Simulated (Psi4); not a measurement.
C4H4BrF, singlet, at a GFN2-xTB geometry.

Input for Psi4:
```
memory 2 GB

molecule mol {
0 1
  C    -2.931792    0.102126   -1.059353
  C    -1.920065   -0.680762   -0.296101
  F    -2.464634   -1.524777    0.613183
  C    -0.628354   -0.653661   -0.466222
  C     0.652509   -0.555309   -0.597538
  Br    1.698987    0.706157    0.399713
  H    -2.443229    0.757638   -1.773116
  H    -3.602507   -0.578010   -1.583595
  H    -3.526664    0.694951   -0.365132
  H     1.255768   -1.141442   -1.271472
}

set basis sto-3g
set reference rks

energy('pbe0')
print_variables()
```

**Question.** What does this run give for the total energy, number of basis functions, nuclear repulsion energy, dipole moment?

**Answer.** 
```yaml
total_energy: -2796.8050 Eh
number_of_basis_functions: 47
nuclear_repulsion_energy: 349.7008 Eh
dipole_moment: 1.73 D
```
